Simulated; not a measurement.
Ideal-gas functions of `O[SiH2][GaH][Br]` at 800 K and 1 bar, from a frequency run at PBE0-D4/def2-TZVP.

Molar mass 197.74 g/mol, point group Cs (symmetry number 1), electronic degeneracy 1, moments of inertia 80.491, 607.095, 681.8 u Å². Harmonic wavenumbers (cm⁻¹, unscaled): 33, 59, 167, 205, 289, 346, 350, 499, 591, 727, 776, 850, 930, 955, 1988, 2185, 2188, 3909.

Use S(trans) = R[1.5 ln M + 2.5 ln T − 1.1517]; rotational temperatures θ = 24.2544 K / I; S(rot) = R[ln(√π/σ · √(T³/θAθBθC)) + 1.5]; for each mode x = 1.438777 ν̃/T, S = R[x/(eˣ − 1) − ln(1 − e⁻ˣ)] and H = RT x/(eˣ − 1); 1 cm⁻¹ = 0.0119627 kJ/mol; R = 8.31446 J/(mol·K).

Question: By hand: the entropy, in J/(mol·K).

Answer: Translation 195.3. Rotation: θ = 0.3013, 0.04, 0.0356 K, giving 132.8. Vibration, mode by mode: 31.80, 26.97, 18.35, 16.66, 13.85, 12.39, 12.30, 9.49, 8.19, 6.65, 6.19, 5.55, 4.94, 4.77, 1.09, 0.82, 0.82, 0.06, in all 180.9. Electronic 0.0. Sum 509.0 J/(mol·K).

Question: By hand: H − E and G − E in kJ/mol, counted from the electronic energy.

Answer: Zero-point energy ½ × 17047 × 0.0119627 = 102.0; thermal vibration 62.4; translation, rotation and pV give 4 RT = 26.6. H − E = 191.0 kJ/mol, and G − E = 191.0 − 800 × 509.0/1000 = -216.2 kJ/mol.

Vibration gives 36 % of the entropy, 58.8 J/(mol·K) of it from the modes under 150 cm⁻¹: soft modes count most, and the harmonic formula is weakest for them. The sum counts one conformer and one mirror image; others add a mixing term.

Wall-clock times of runs on this molecule (8 atoms): PBE0-D4/def2-TZVP relaxation, 48 s; PBE0-D4/def2-TZVP vibrational analysis, 61 s. They ran on 4 threads of AMD EPYC 9R45. The hosts were shared with other jobs. The program was a development build.
